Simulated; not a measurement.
Task: Calculated with a radial shooting solver on a logarithmic mesh with Libxc functionals: scalar-relativistic Kohn-Sham, LDA (Slater exchange, VWN5 correlation), spin-polarised, spherical densities, finite nucleus; open shells are filled with parallel spins first (spin-orbit coupling, left out, can overturn this in heavy ions); Fermi nuclear charge, rms radius of each element as measured or else 0.836 A^(1/3) + 0.57 fm. Response by self-consistent Sternheimer equations with the Hartree and adiabatic LDA kernel, the relativistic mass of each level held fixed and spin-orbit coupling left out. For heavy and open-shell atoms this level of theory can miss by tens of per cent. Estimate the static dipole polarisabilities of Bh+ ([Rn] 5f14 6d4 7s2) and Bh3+ ([Rn] 5f14 6d4) and the C6 coefficients of the three pairs.

Result: alpha = 31.19 and 10.62 bohr^3; C6 = 337.0 (Bh+-Bh+), 152.5 (Bh+-Bh3+), 75.15 (Bh3+-Bh3+) hartree bohr^6.

Cost: of two timed runs behind this, the shorter needed 2 s of wall time and the longer 2.2 s, on one thread (processor not recorded).
